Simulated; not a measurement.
`C[CH2][In]([NH2])[SH]` and `C[CH2][In]([NH2])[Cl]` differ in one atom or group.

PBE0-D4/def2-TZVP geometries, multiplicity 1. Each molecule was computed in one conformer, which needn't be the lowest.

Elements past krypton have def2 core potentials.

```json
{"property": "HOMO energy (ωB97M-V/def2-TZVPP) / eV", "`C[CH2][In]([NH2])[SH]`": "-9.12"}
{"property": "HOMO–LUMO gap (ωB97M-V/def2-TZVPP) / eV", "`C[CH2][In]([NH2])[SH]`": "9.89"}
{"property": "HOMO energy (B3LYP/def2-TZVPP) / eV", "`C[CH2][In]([NH2])[SH]`": "-6.61"}
{"property": "LUMO energy (ωB97M-V/def2-TZVPP) / eV", "`C[CH2][In]([NH2])[SH]`": "0.78"}
{"property": "HOMO–LUMO gap (PBE/def2-TZVPP) / eV", "`C[CH2][In]([NH2])[SH]`": "4.12"}
{"property": "size of the dipole moment (PBE/def2-TZVPP) / D", "`C[CH2][In]([NH2])[SH]`": "2.38"}
```

Problem. What does the change do to each property? (Estimate.)

Solution. The program gave:
```tsv
property	`C[CH2][In]([NH2])[Cl]`	shift
HOMO energy (ωB97M-V/def2-TZVPP) / eV	-9.61	-0.49
HOMO–LUMO gap (ωB97M-V/def2-TZVPP) / eV	10.19	0.30
HOMO energy (B3LYP/def2-TZVPP) / eV	-7.03	-0.42
LUMO energy (ωB97M-V/def2-TZVPP) / eV	0.58	-0.20
HOMO–LUMO gap (PBE/def2-TZVPP) / eV	4.21	0.09
size of the dipole moment (PBE/def2-TZVPP) / D	3.64	1.26
```

With PBE0 the HOMO falls by 0.41 eV and the LUMO falls by 0.24 eV, so the gap widens by about 0.17 eV. PBE moves the HOMO by -0.36 eV and ωB97M-V by -0.49 eV. Dipoles are sizes alone; their direction can turn.

B3LYP here is the variant with VWN-RPA as its local correlation; programs differ in this.

Positive LUMOs are unbound, so they and the gaps depend on the basis.

Wall-clock times of runs on species here (12 to 13 atoms): wB97M-V/def2-TZVPP single point (2 runs), 7.5 to 18 s each; PBE0-D4/def2-TZVPP single point (2 runs), 4.2 to 23 s each; PBE0-D4/def2-TZVP relaxation (2 runs), 70 s to 3.7 min each. They ran on one NVIDIA H100 GPU, with 2 threads of AMD EPYC 7R13. The hosts and some GPUs were shared, and the program was a development build.
